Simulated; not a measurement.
Results of a calculation; reference values are marked as such.
Exchange energies: the exact (Fock) value of the Kohn-Sham orbitals and density-functional approximations, in hartree. Species: Rn [Rn]; Ba+ [Xe] 6s1; Be [He] 2s2; Be [He] 2s2; No [Rn] 5f14 7s2. Level of theory: non-relativistic Kohn-Sham, LDA (Slater exchange, Perdew-Wang correlation), spin-polarised, spherical densities, point nucleus (a radial shooting solver on a logarithmic mesh with Libxc functionals). Every spin shell is full or empty, so the densities are truly spherical. Functionals are evaluated on that one density, not self-consistently.

| functional | Rn | Ba+ | Be | Be | No |
|---|---|---|---|---|---|
| exact | -387.267 | -188.882 | -2.63650 | -2.63650 | -511.608 |
| LDA | -372.89 | -180.12 | -2.2903 | -2.2903 | -494.47 |
| B88 | -387.37 | -188.93 | -2.6324 | -2.6324 | -512.12 |
| PBE | -385.82 | -188.09 | -2.6111 | -2.6111 | -510.16 |
| PBEsol | -380.37 | -184.77 | -2.4951 | -2.4951 | -503.54 |
| RPBE | -386.24 | -188.42 | -2.6546 | -2.6546 | -510.65 |
| PW86 | -385.52 | -188.43 | -2.6566 | -2.6566 | -509.45 |
| WC | -384.80 | -187.35 | -2.5556 | -2.5556 | -508.99 |
| AM05 | -373.59 | -180.67 | -2.3647 | -2.3647 | -495.26 |
| SOGGA | -380.34 | -184.75 | -2.4913 | -2.4913 | -503.51 |
| B86b | -387.11 | -188.86 | -2.6341 | -2.6341 | -511.74 |
| EV93 | -385.03 | -188.17 | -2.7650 | -2.7650 | -508.93 |
| APBE | -388.02 | -189.43 | -2.6532 | -2.6532 | -512.86 |
| SCAN | -387.34 | -189.13 | -2.6318 | -2.6318 | -511.74 |
| r2SCAN | -386.41 | -188.62 | -2.6304 | -2.6304 | -510.56 |
| TASK | -380.34 | -184.72 | -2.5810 | -2.5810 | -503.28 |

Time and hardware: 5 timed runs behind this needed 0.13 to 0.51 s of wall time each (median 0.34 s), on one thread (processor not recorded).
